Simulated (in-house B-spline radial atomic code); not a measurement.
**Binding energies in the polonium ion Po⁴⁺**

NIST's tabulated ground configuration is [Xe] 4f14 5d10 6s2; each binding energy is the energy of the ion with one electron taken from that subshell, relaxed, less that of the parent. All numbers are computed (Dirac-Hartree-Fock, average of configuration; Fermi nucleus of rms radius 5.5628 fm) with a B-spline radial code for spherical atoms, not measured. Energies include first-order Breit, QED and recoil terms.

```json
{"subshell": "1s", "X-ray name": "K", "binding energy (eV)": "93146.3", "-ε (eV)": "93778.3", "relaxation (eV)": "95.5"}
{"subshell": "2s", "X-ray name": "L1", "binding energy (eV)": "16985.6", "-ε (eV)": "17112.8", "relaxation (eV)": "56.7"}
{"subshell": "2p1/2", "X-ray name": "L2", "binding energy (eV)": "16289.4", "-ε (eV)": "16421.0", "relaxation (eV)": "61.9"}
{"subshell": "2p3/2", "X-ray name": "L3", "binding energy (eV)": "13861.3", "-ε (eV)": "13961.0", "relaxation (eV)": "57.4"}
{"subshell": "3p1/2", "X-ray name": "M2", "binding energy (eV)": "3900.7", "-ε (eV)": "3947.1", "relaxation (eV)": "32.6"}
{"subshell": "3p3/2", "X-ray name": "M3", "binding energy (eV)": "3349.7", "-ε (eV)": "3387.7", "relaxation (eV)": "30.1"}
{"subshell": "3d3/2", "X-ray name": "M4", "binding energy (eV)": "2846.5", "-ε (eV)": "2885.2", "relaxation (eV)": "33.4"}
{"subshell": "3d5/2", "X-ray name": "M5", "binding energy (eV)": "2732", "-ε (eV)": "2768.1", "relaxation (eV)": "32.5"}
{"subshell": "4s", "X-ray name": "N1", "binding energy (eV)": "1046.2", "-ε (eV)": "1062.4", "relaxation (eV)": "12.8"}
{"subshell": "4p1/2", "X-ray name": "N2", "binding energy (eV)": "909.6", "-ε (eV)": "925.5", "relaxation (eV)": "12.9"}
{"subshell": "4p3/2", "X-ray name": "N3", "binding energy (eV)": "771.9", "-ε (eV)": "784.8", "relaxation (eV)": "11.5"}
{"subshell": "4d3/2", "X-ray name": "N4", "binding energy (eV)": "550.4", "-ε (eV)": "562.5", "relaxation (eV)": "11.5"}
{"subshell": "4d5/2", "X-ray name": "N5", "binding energy (eV)": "524.7", "-ε (eV)": "536.0", "relaxation (eV)": "11.1"}
{"subshell": "4f5/2", "X-ray name": "N6", "binding energy (eV)": "234.2", "-ε (eV)": "245.2", "relaxation (eV)": "11.3"}
{"subshell": "5s", "X-ray name": "O1", "binding energy (eV)": "233.9", "-ε (eV)": "237.8", "relaxation (eV)": "3.3"}
{"subshell": "4f7/2", "X-ray name": "N7", "binding energy (eV)": "228.4", "-ε (eV)": "239.0", "relaxation (eV)": "11.0"}
{"subshell": "5p1/2", "X-ray name": "O2", "binding energy (eV)": "183.8", "-ε (eV)": "187.3", "relaxation (eV)": "3.0"}
{"subshell": "5p3/2", "X-ray name": "O3", "binding energy (eV)": "156.8", "-ε (eV)": "159.4", "relaxation (eV)": "2.4"}
{"subshell": "5d3/2", "X-ray name": "O4", "binding energy (eV)": "83.32", "-ε (eV)": "85.12", "relaxation (eV)": "1.79"}
{"subshell": "5d5/2", "X-ray name": "O5", "binding energy (eV)": "79.86", "-ε (eV)": "81.44", "relaxation (eV)": "1.63"}
{"subshell": "6s", "X-ray name": "P1", "binding energy (eV)": "56.6", "-ε (eV)": "57.02", "relaxation (eV)": "0.30"}
```

Relaxation = -ε minus the binding energy without Breit, QED and recoil terms.

Emission lines follow as differences of binding energies, with λ = 12398.42 eV·Å / E:

```json
{"line": "K-L3", "holes": "1s → 2p3/2", "energy (eV)": "79285.0", "wavelength (Å)": "0.15638"}
{"line": "K-L2", "holes": "1s → 2p1/2", "energy (eV)": "76856.9", "wavelength (Å)": "0.16132"}
{"line": "K-M3", "holes": "1s → 3p3/2", "energy (eV)": "89796.6", "wavelength (Å)": "0.13807"}
{"line": "L3-M5", "holes": "2p3/2 → 3d5/2", "energy (eV)": "11129.3", "wavelength (Å)": "1.114"}
{"line": "L2-M4", "holes": "2p1/2 → 3d3/2", "energy (eV)": "13442.9", "wavelength (Å)": "0.9223"}
{"line": "L1-M3", "holes": "2s → 3p3/2", "energy (eV)": "13635.9", "wavelength (Å)": "0.90925"}
{"line": "L2-N4", "holes": "2p1/2 → 4d3/2", "energy (eV)": "15739.0", "wavelength (Å)": "0.78775"}
{"line": "M5-N7", "holes": "3d5/2 → 4f7/2", "energy (eV)": "2503.6", "wavelength (Å)": "4.9522"}
{"line": "M4-N6", "holes": "3d3/2 → 4f5/2", "energy (eV)": "2612.3", "wavelength (Å)": "4.7462"}
```

Question: What screening constant σ does Moseley's law, E = (3/4)·13.6057 eV·(Z - σ)², need for K-L3?

Answer: σ = -4.15.

Moseley's non-relativistic formula needs a falling, then negative, screening constant for heavy elements, because relativity binds the 1s electron more strongly than the formula allows.

Question: What does it cost to remove both a 4d5/2 and a 6s electron?

Answer: 595.78 eV, which is 14.49 eV more than the two single binding energies together.

Question: What does it cost to remove both a 2s and a 2p3/2 electron?

Answer: 31086 eV, which is 238.7 eV more than the two single binding energies together.

Question: What does it cost to remove both a 1s and a 4d5/2 electron?

Answer: 93716 eV, which is 45.46 eV more than the two single binding energies together.

Run times: 34 timed runs behind this took 1.3 to 1.8 s of wall time each (median 1.4 s), on one thread (processor not recorded).
